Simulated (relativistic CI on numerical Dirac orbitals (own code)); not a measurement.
# Og⁷⁹⁺: computed level list

Method of calculation: Dirac-Coulomb-Breit CI, separate exchange-only KLI orbitals for each configuration, model QED (radiative potential, 1s self-energy scaled to tabulated hydrogen-like ionisation energies up to Z = 110 and extrapolated), unscaled Slater integrals (own radial code, finite nucleus).

CI space (outside the closed core [Ar] 3d10): 4s2 4p6 4d3, 4s2 4p6 4d2 4f, 4s2 4p5 4d4, 4s 4p6 4d4, 4s 4p6 4d3 4f, 4s2 4p6 4d 4f 5s, 4s2 4p6 4d2 5s, 4s2 4p6 4d2 5p, 4s2 4p5 4d3 5s, 4s2 4p6 4d2 5d, 4s2 4p6 4d 4f2, 4s2 4p6 4f3, 4s 4p6 4d 4f3, 4s2 4p6 4f2 5s, 4s2 4p6 4f2 5p, 4s2 4p6 4d 5s2, 4s2 4p6 4f 5s2, 4s 4p6 4d 4f 5s2, 4s2 4p6 5s2 5p. Double excitations out of closed p, d and f shells are left out; levels of such configurations are missing from the list, as are those of other unlisted configurations, and high levels can miss mixing partners. These lack a partner that the ground configuration has and come out too high: 4s2 4p5 4d3 5s, 4s2 4p6 4d2 5d.

The lowest level is 4s2 4p6 4d3 2D_3/2, with 44 % of that term; Hund's rules for 4s2 4p6 4d3 give 4F with J = 3/2, of which the calculation keeps J, while another term leads.

```tsv
No.	Configuration	Term	J	E (eV)	%	Next component (%)	Lifetime (s)
1	4s2 4p6 4d3	2D	3/2	0.000	44	36 4F	
2	4s2 4p6 4d3	4F	5/2	200.402	76	21 2D	1.17e-08
3	4s2 4p6 4d3	4P	3/2	204.355	38	35 4F	1.52e-08
4	4s2 4p6 4d3	2H	9/2	208.300	51	40 2G	
5	4s2 4p6 4d3	4P	1/2	208.716	54	45 2P	4.10e-08
6	4s2 4p6 4d3	2G	7/2	208.957	51	27 2F	4.05e-06
7	4s2 4p6 4d3	2D	5/2	228.061	55	25 2F	2.19e-07
8	4p5 4d4(1S)	2P°	3/2	341.447	21	19 4D°	1.59e-11
9	4s2 4p6 4d3	4F	7/2	407.268	75	23 2G	7.24e-09
10	4s2 4p6 4d3	4F	9/2	411.717	46	39 2H	1.21e-08
11	4s2 4p6 4d3	4P	3/2	414.680	39	35 2D	6.93e-09
12	4s2 4p6 4d3	4P	5/2	417.129	50	29 2D	1.13e-08
13	4s2 4p6 4d3	2P	1/2	417.149	54	45 4P	9.99e-09
14	4s2 4p6 4d3	2H	11/2	418.959	100		3.30e-08
15	4s2 4p6 4d3	2F	7/2	425.124	71	26 2G	2.60e-08
16	4s2 4p6 4d3	2F	5/2	425.874	48	39 2D	1.94e-08
17	4s2 4p6 4d3	2D	3/2	441.212	86	10 2P	1.72e-08
18	4p5 4d4(3P)	4D°	5/2	534.985	30	19 6D°	1.81e-11
19	4p5 4d4(5D)	4P°	1/2	541.904	26	26 2P°	1.04e-11
20	4p5 4d4(3P)	2D°	3/2	542.807	26	21 4F°	2.12e-11
21	4p5 4d4(1D)	2F°	7/2	543.169	26	22 4D°	2.21e-11
22	4p5 4d4(3F)	4F°	9/2	543.276	26	23 2G°	2.23e-11
23	4p5 4d4(1G)	2H°	11/2	546.946	32	28 4G°	4.64e-11
24	4s2 4p5 4d4	2F°	7/2	549.885	22	21 2G°	1.28e-11
25	4p5 4d4(1G)	2F°	5/2	553.569	25	23 2D°	1.13e-11
26	4p5 4d4(3F)	4D°	3/2	558.858	20	18 2D°	1.11e-11
27	4p5 4d4(3F)	4D°	5/2	559.697	20	18 2D°	5.90e-12
28	4p5 4d4(3F)	2G°	9/2	562.122	33	20 2H°	3.72e-11
29	4p5 4d4(1G)	2F°	5/2	564.063	24	15 4G°	1.46e-12
30	4p5 4d4(1F)	2F°	7/2	565.317	26	23 4F°	2.17e-11
31	4p5 4d4(1F)	2D°	3/2	570.023	25	19 4F°	8.34e-13
32	4d2(1D) 4f	2P°	1/2	570.928	23	21 4s2 4p5 4d4 4D°	6.31e-13
33	4d2(3F) 4f	4H°	7/2	582.740	44	41 2G°	5.36e-11
34	4d2(3F) 4f	4I°	9/2	583.992	56	34 2H°	4.59e-11
35	4d2(1S) 4f	2F°	5/2	610.449	45	28 4G°	4.45e-11
36	4d2(1D) 4f	2P°	1/2	611.492	26	20 4s2 4p5 4d4 4D°	1.25e-13
37	4s2 4p6 4d3	4F	9/2	618.751	45	45 2G	6.62e-09
38	4s2 4p6 4d3	2P	3/2	628.504	47	34 2D	6.50e-09
39	4s2 4p6 4d3	2D	5/2	635.724	56	20 2F	6.19e-09
40	4d2(1D) 4f	2D°	3/2	643.918	28	19 4F°	6.91e-14
41	4d2(1D) 4f	2F°	5/2	649.813	27	26 4G°	5.95e-14
42	4d2(1D) 4f	2F°	7/2	662.383	28	19 4G°	1.31e-12
43	4d2(3F) 4f	2I°	11/2	666.489	28	28 4I°	1.62e-12
44	4d2(1D) 4f	2D°	5/2	666.842	26	24 4D°	1.03e-12
45	4d2(3F) 4f	4H°	9/2	667.657	29	27 2G°	1.55e-12
46	4d2(3F) 4f	4P°	3/2	668.891	27	25 2P°	1.24e-12
47	4d2(1S) 4f	2F°	7/2	688.631	36	22 4F°	1.52e-12
48	4p5 4d4(5D)	6D°	7/2	736.806	28	23 6F°	9.99e-12
49	4p5 4d4(5D)	6D°	9/2	737.992	24	15 4H°	3.11e-11
50	4p5 4d4(5D)	4P°	1/2	742.176	34	26 4D°	3.00e-11
51	4p5 4d4(3F)	4G°	11/2	743.473	36	22 4H°	2.69e-11
52	4p5 4d4(5D)	4F°	3/2	743.571	26	24 2P°	5.84e-12
53	4p5 4d4(5D)	6P°	5/2	745.314	24	21 4F°	2.49e-11
54	4p5 4d4(3H)	4I°	13/2	747.427	45	42 4H°	3.68e-11
55	4p5 4d4(3G)	4F°	7/2	748.033	21	20 2G°	5.99e-12
56	4p5 4d4(3F)	4G°	11/2	749.807	30	28 2I°	5.59e-11
57	4p5 4d4(1I)	2K°	15/2	750.557	57	43 4I°	1.22e-05
58	4s2 4p5 4d4	2G°	9/2	751.232	31	20 4H°	1.80e-11
59	4p5 4d4(3F)	4F°	7/2	751.987	27	19 4G°	5.74e-12
60	4p5 4d4(3F)	4F°	5/2	752.672	22	19 2D°	2.15e-11
61	4p5 4d4(3P)	4D°	5/2	754.617	27	19 2F°	2.20e-12
62	4p5 4d4(3G)	2H°	9/2	754.766	39	22 4G°	5.63e-12
63	4p5 4d4(3D)	4P°	3/2	754.941	26	19 4D°	4.20e-12
64	4p5 4d4(3P)	4D°	7/2	757.691	27	17 2G°	2.20e-12
65	4p5 4d4(1I)	2I°	13/2	759.027	57	26 4H°	5.25e-11
66	4p5 4d4(1G)	2H°	11/2	759.084	51	22 4H°	2.11e-12
67	4p5 4d4(1G)	2G°	9/2	759.306	37	31 4G°	2.75e-12
68	4p5 4d4(1G)	2F°	5/2	759.376	30	20 4G°	1.92e-12
69	4p5 4d4(3F)	2D°	3/2	763.361	42	32 4F°	3.25e-12
70	4p5 4d4(3H)	4G°	7/2	764.085	25	17 2F°	1.53e-12
```

Energies count from the lowest computed level; ° marks odd parity; lifetimes are radiative, by E1, M1, E2, M2, E3 decay to levels of this space only; some are left blank where a channel outside the calculation adds to the decay or the decay crosses a small, uncertain gap. Percentages are summed over parent terms; the parents shown are those of the largest component, closed shells are left out there.

The mean weight of the leading LS term, summed over parents, in these 70 levels is 38 %, and that of the leading jj configuration (from the same eigenvectors) 95 %, so jj coupling describes them better and the LS labels are nominal.

At this charge energies of transitions that change n are usually good to better than 1 %, and those within a shell (Δn = 0) to a few per cent.

LS names give the leading component of a level, which can be under half, so a name can repeat, a term be missing and a line seem to break the LS rules.

Timing: the run behind this took 1.5 s on one thread of Arm Neoverse V2. The host was shared with other jobs.
